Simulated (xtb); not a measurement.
xtb input (GFN2-xTB):

```bash
xtb mol.xyz --gfn 2 --sp --chrg 1 --uhf 1
```
mol.xyz:
```
3

C     -0.00000000    -0.00000000    -1.28727137
C      0.00000000     0.00000000     0.00000000
C      0.00000000     0.00000000     1.28727137
```

Output:

```
-----------------------------------------------------------
     |                   =====================                   |
     |                           x T B                           |
     |                   =====================                   |
     |                         S. Grimme                         |
     |          Mulliken Center for Theoretical Chemistry        |
     |                    University of Bonn                     |
      -----------------------------------------------------------

   xtb is free software: you can redistribute it and/or modify it under
   the terms of the GNU Lesser General Public License as published by
   the Free Software Foundation, either version 3 of the License, or
   (at your option) any later version.

   xtb is distributed in the hope that it will be useful,
   but WITHOUT ANY WARRANTY; without even the implied warranty of
   MERCHANTABILITY or FITNESS FOR A PARTICULAR PURPOSE.  See the
   GNU Lesser General Public License for more details.

   Cite this work as:
   * C. Bannwarth, E. Caldeweyher, S. Ehlert, A. Hansen, P. Pracht,
     J. Seibert, S. Spicher, S. Grimme, WIREs Comput. Mol. Sci., 2020, 11,
     e01493. DOI: 10.1002/wcms.1493

   for GFN2-xTB:
   * C. Bannwarth, S. Ehlert and S. Grimme., J. Chem. Theory Comput., 2019,
     15, 1652-1671. DOI: 10.1021/acs.jctc.8b01176
   for GFN1-xTB:
   * S. Grimme, C. Bannwarth, P. Shushkov, J. Chem. Theory Comput., 2017,
     13, 1989-2009. DOI: 10.1021/acs.jctc.7b00118
   for GFN0-xTB:
   * P. Pracht, E. Caldeweyher, S. Ehlert, S. Grimme, ChemRxiv, 2019, preprint.
     DOI: 10.26434/chemrxiv.8326202.v1
   for GFN-FF:
   * S. Spicher and S. Grimme, Angew. Chem. Int. Ed., 2020, 59, 15665-15673.
     DOI: 10.1002/anie.202004239

   for ALPB and GBSA implicit solvation:
   * S. Ehlert, M. Stahn, S. Spicher, S. Grimme, J. Chem. Theory Comput.,
     2021, 17, 4250-4261. DOI: 10.1021/acs.jctc.1c00471

   for ddCOSMO and CPCM-X implicit solvation:
   * M. Stahn, S. Ehlert, S. Grimme, J. Phys. Chem. A,
     2023, XX, XXXX-XXXX. DOI: 10.1021/acs.jpca.3c04382

   for DFT-D4:
   * E. Caldeweyher, C. Bannwarth and S. Grimme, J. Chem. Phys., 2017,
     147, 034112. DOI: 10.1063/1.4993215
   * E. Caldeweyher, S. Ehlert, A. Hansen, H. Neugebauer, S. Spicher,
     C. Bannwarth and S. Grimme, J. Chem. Phys., 2019, 150, 154122.
     DOI: 10.1063/1.5090222
   * E. Caldeweyher, J.-M. Mewes, S. Ehlert and S. Grimme, Phys. Chem. Chem. Phys.
     2020, 22, 8499-8512. DOI: 10.1039/D0CP00502A

   for sTDA-xTB:
   * S. Grimme and C. Bannwarth, J. Chem. Phys., 2016, 145, 054103.
     DOI: 10.1063/1.4959605

   in the mass-spec context:
   * V. Asgeirsson, C. Bauer and S. Grimme, Chem. Sci., 2017, 8, 4879.
     DOI: 10.1039/c7sc00601b
   * J. Koopman and S. Grimme, ACS Omega 2019, 4, 12, 15120-15133.
     DOI: 10.1021/acsomega.9b02011

   for metadynamics refer to:
   * S. Grimme, J. Chem. Theory Comput., 2019, 155, 2847-2862
     DOI: 10.1021/acs.jctc.9b00143

   for SPH calculations refer to:
   * S. Spicher and S. Grimme, J. Chem. Theory Comput., 2021, 17, 1701-1714
     DOI: 10.1021/acs.jctc.0c01306

   for ONIOM refer to:
   * C. Plett, A. Katbashev, S. Ehlert, S. Grimme, M. Bursch,
     Phys. Chem. Chem. Phys., 2023, 25, 17860-17868. DOI: 10.1039/D3CP02178E

   for DIPRO refer to:
   * J. Kohn, N. Gildemeister, S. Grimme, D. Fazzi, A. Hansen,
     J. Chem. Phys., 2023, just accepted.

   for PTB refer to:
   * S. Grimme, M. Mueller, A. Hansen, J. Chem. Phys., 2023, 158, 124111.
     DOI: 10.1063/5.0137838

   with help from (in alphabetical order)
   P. Atkinson, C. Bannwarth, F. Bohle, G. Brandenburg, E. Caldeweyher
   M. Checinski, S. Dohm, S. Ehlert, S. Ehrlich, I. Gerasimov, C. Hölzer
   A. Katbashev, J. Kohn, J. Koopman, C. Lavigne, S. Lehtola, F. März, M. Müller,
   F. Musil, H. Neugebauer, J. Pisarek, C. Plett, P. Pracht, F. Pultar,
   J. Seibert, P. Shushkov, S. Spicher, M. Stahn, M. Steiner, T. Strunk,
   J. Stückrath, T. Rose, and J. Unsleber

   ID    Z sym.   atoms
    1    6 C      1-3

           -------------------------------------------------
          |                Calculation Setup                |
           -------------------------------------------------

           -------------------------------------------------
          |                 G F N 2 - x T B                 |
           -------------------------------------------------

        Reference                      10.1021/acs.jctc.8b01176
      * Hamiltonian:
        H0-scaling (s, p, d)           1.850000    2.230000    2.230000
        zeta-weighting                 0.500000
      * Dispersion:
        s8                             2.700000
        a1                             0.520000
        a2                             5.000000
        s9                             5.000000
      * Repulsion:
        kExp                           1.500000    1.000000
        rExp                           1.000000
      * Coulomb:
        alpha                          2.000000
        third order                    shell-resolved
        anisotropic                    true
        a3                             3.000000
        a5                             4.000000
        cn-shift                       1.200000
        cn-exp                         4.000000
        max-rad                        5.000000

          ...................................................
          :                      SETUP                      :
          :.................................................:
          :  # basis functions                  12          :
          :  # atomic orbitals                  12          :
          :  # shells                            6          :
          :  # electrons                        11          :
          :  max. iterations                   250          :
          :  Hamiltonian                  GFN2-xTB          :
          :  restarted?                      false          :
          :  GBSA solvation                  false          :
          :  PC potential                    false          :
          :  electronic temp.          300.0000000     K    :
          :  accuracy                    1.0000000          :
          :  -> integral cutoff          0.2500000E+02      :
          :  -> integral neglect         0.1000000E-07      :
          :  -> SCF convergence          0.1000000E-05 Eh   :
          :  -> wf. convergence          0.1000000E-03 e    :
          :  Broyden damping             0.4000000          :
          :  net charge                          1          :
          :  unpaired electrons                  1          :
          ...................................................

 iter      E             dE          RMSdq      gap      omega  full diag
   1     -5.5067572 -0.550676E+01  0.170E+01    1.16       0.0  T
   2     -5.5446797 -0.379225E-01  0.104E+01    0.78       1.0  T
   3     -5.4845153  0.601644E-01  0.632E+00    0.98       1.0  T
   4     -5.5714717 -0.869565E-01  0.945E-01    0.76       1.0  T
   5     -5.5734737 -0.200201E-02  0.620E-01    0.78       1.0  T
   6     -5.5749223 -0.144855E-02  0.102E-01    0.80       1.0  T
   7     -5.5749525 -0.302165E-04  0.106E-02    0.80       5.5  T
   8     -5.5749524  0.462359E-07  0.387E-03    0.80      14.9  T
   9     -5.5749525 -0.544339E-07  0.784E-04    0.80      73.7  T
  10     -5.5749525 -0.195456E-08  0.353E-04    0.80     163.7  T

   *** convergence criteria satisfied after 10 iterations ***

         #    Occupation            Energy/Eh            Energy/eV
      -------------------------------------------------------------
         1        2.0000           -1.0622456             -28.9052
         2        2.0000           -1.0244841             -27.8776
         3        2.0000           -0.9124502             -24.8290
         4        2.0000           -0.9124502             -24.8290
         5        2.0000           -0.8720770             -23.7304
         6        1.0000           -0.8335840             -22.6830 (HOMO)
         7        0.0000           -0.8040499             -21.8793 (LUMO)
         8        0.0000           -0.8040499             -21.8793
         9                         -0.5811035             -15.8126
        10                         -0.5811035             -15.8126
        11                         -0.0983959              -2.6775
        12                          0.6477670              17.6266
      -------------------------------------------------------------
                  HL-Gap            0.0295341 Eh            0.8037 eV
             Fermi-level           -0.8359883 Eh          -22.7484 eV

 SCC (total)                   0 d,  0 h,  0 min,  0.003 sec
 SCC setup                      ...        0 min,  0.000 sec (  3.635%)
 Dispersion                     ...        0 min,  0.000 sec (  1.110%)
 classical contributions        ...        0 min,  0.000 sec (  1.177%)
 integral evaluation            ...        0 min,  0.000 sec (  8.173%)
 iterations                     ...        0 min,  0.002 sec ( 53.971%)
 molecular gradient             ...        0 min,  0.001 sec ( 22.528%)
 printout                       ...        0 min,  0.000 sec (  8.585%)

         :::::::::::::::::::::::::::::::::::::::::::::::::::::
         ::                     SUMMARY                     ::
         :::::::::::::::::::::::::::::::::::::::::::::::::::::
         :: total energy              -5.445510502272 Eh    ::
         :: gradient norm              0.038664232803 Eh/a0 ::
         :: HOMO-LUMO gap              0.803663545767 eV    ::
         ::.................................................::
         :: SCC energy                -5.574952510633 Eh    ::
         :: -> isotropic ES            0.227811364770 Eh    ::
         :: -> anisotropic ES         -0.014863053336 Eh    ::
         :: -> anisotropic XC          0.013778522466 Eh    ::
         :: -> dispersion             -0.000785362676 Eh    ::
         :: repulsion energy           0.129442008361 Eh    ::
         :: add. restraining           0.000000000000 Eh    ::
         :: total charge               1.000000000000 e     ::
         :::::::::::::::::::::::::::::::::::::::::::::::::::::

           -------------------------------------------------
          |                Property Printout                |
           -------------------------------------------------

    * Orbital Energies and Occupations

         #    Occupation            Energy/Eh            Energy/eV
      -------------------------------------------------------------
         1        2.0000           -1.0622456             -28.9052
         2        2.0000           -1.0244841             -27.8776
         3        2.0000           -0.9124502             -24.8290
         4        2.0000           -0.9124502             -24.8290
         5        2.0000           -0.8720770             -23.7304
         6        1.0000           -0.8335840             -22.6830 (HOMO)
         7        0.0000           -0.8040499             -21.8793 (LUMO)
         8        0.0000           -0.8040499             -21.8793
         9                         -0.5811035             -15.8126
        10                         -0.5811035             -15.8126
        11                         -0.0983959              -2.6775
        12                          0.6477670              17.6266
      -------------------------------------------------------------
                  HL-Gap            0.0295341 Eh            0.8037 eV
             Fermi-level           -0.8359883 Eh          -22.7484 eV

     #   Z          covCN         q      C6AA      α(0)
     1   6 C        0.982     0.354    26.925     8.716
     2   6 C        1.962     0.293    24.452     7.985
     3   6 C        0.982     0.354    26.925     8.716

 Mol. C6AA /au·bohr⁶  :        234.753883
Note: The following floating-point exceptions are signalling: IEEE_DENORMAL
normal termination of xtb
 Mol. C8AA /au·bohr⁸  :       6789.490239
 Mol. α(0) /au        :         25.417979

Wiberg/Mayer (AO) data.
largest (>0.10) Wiberg bond orders for each atom

 ---------------------------------------------------------------------------
     #   Z sym  total        # sym  WBO       # sym  WBO       # sym  WBO
 ---------------------------------------------------------------------------
     1   6 C    2.977 --     2 C    1.978     3 C    0.999
     2   6 C    3.956 --     1 C    1.978     3 C    1.978
     3   6 C    2.977 --     2 C    1.978     1 C    0.999
 ---------------------------------------------------------------------------

Topologies differ in total number of bonds
Writing topology from bond orders to xtbtopo.mol

molecular dipole:
                 x           y           z       tot (Debye)
 q only:        0.000       0.000       0.000
   full:        0.000      -0.000       0.000       0.000
molecular quadrupole (traceless):
                xx          xy          yy          xz          yz          zz
 q only:       -2.093       0.000      -2.093       0.000       0.000       4.185
  q+dip:       -3.020       0.000      -3.020      -0.000       0.000       6.041
   full:       -1.206       0.000      -1.206      -0.000       0.000       2.413

           -------------------------------------------------
          | TOTAL ENERGY               -5.445510502272 Eh   |
          | GRADIENT NORM               0.038664232803 Eh/α |
          | HOMO-LUMO GAP               0.803663545767 eV   |
           -------------------------------------------------

------------------------------------------------------------------------
------------------------------------------------------------------------
 total:
 SCF:
```
